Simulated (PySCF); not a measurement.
Er(CH3)3: from a saddle point downhill

PySCF 2.14.0, RKS PBE, Er lcecp-1-SVP with ECP57, C def2-SVP, H def2-SVP; non-relativistic Hamiltonian with scalar-relativistic core potentials where named; density fitting; no spin-orbit coupling. Relaxed within the symmetry of its start, the geometry (C3h) is

```xyz
13

Er    0.0000    0.0000    0.0000
C     2.3717   -0.0125    0.0000
H     2.8069    0.5162   -0.8830
H     2.8069    0.5162    0.8830
H     2.8292   -1.0300    0.0000
C    -1.1750    2.0602    0.0000
H    -1.8505    2.1728   -0.8830
H    -1.8505    2.1728    0.8830
H    -0.5226    2.9652    0.0000
C    -1.1967   -2.0477    0.0000
H    -0.9564   -2.6890   -0.8830
H    -0.9564   -2.6890    0.8830
H    -2.3066   -1.9352    0.0000
```

and its lowest harmonic modes are -83, -59, -59, -51, 95, 95 cm⁻¹ (negative: unstable). It was moved along the lowest mode and relaxed again, within the group C3 that the move left.

(1) Where does it end, and how much lower?

(2) How do the contacts change?

(3) Is the end a minimum?

An lcecp potential fixes the number of 4f electrons, so in runs with it no electron can move into or out of that shell.

State: singlet in the valence, with the 4f electrons in the core potential.

Results:

(1) In C3, 0.161 eV lower, after 17 steps:
```xyz
13

Er    0.0000    0.0000   -0.8750
C     2.1631   -0.0013    0.0243
H     2.9664    0.3303   -0.6763
H     2.2129    0.6877    0.8995
H     2.4573   -1.0103    0.3946
C    -1.0804    1.8740    0.0243
H    -1.7693    2.4038   -0.6763
H    -1.7020    1.5726    0.8995
H    -0.3537    2.6333    0.3946
C    -1.0827   -1.8727    0.0243
H    -1.1971   -2.7341   -0.6763
H    -0.5109   -2.2603    0.8995
H    -2.1036   -1.6230    0.3946
```

(2) 
```json
{"contact": "Er1–C2 (CH3)", "saddle (Å)": "2.372", "end (Å)": "2.343"}
{"contact": "Er1–C6 (CH3)", "saddle (Å)": "2.372", "end (Å)": "2.343"}
{"contact": "Er1–C10 (CH3)", "saddle (Å)": "2.372", "end (Å)": "2.343"}
```


(3) Probably not: 3 of the modes stay unstable (below −25 cm⁻¹), though so soft as to be near the noise; lowest modes -32, -32, -26, 89, 112, 112 cm⁻¹.

Cost: 4 timed runs behind this (inputs of 13 atoms) took 44 s to 2.8 min of wall time each, on 2 threads of Arm Neoverse V1. The hosts were shared with other jobs.
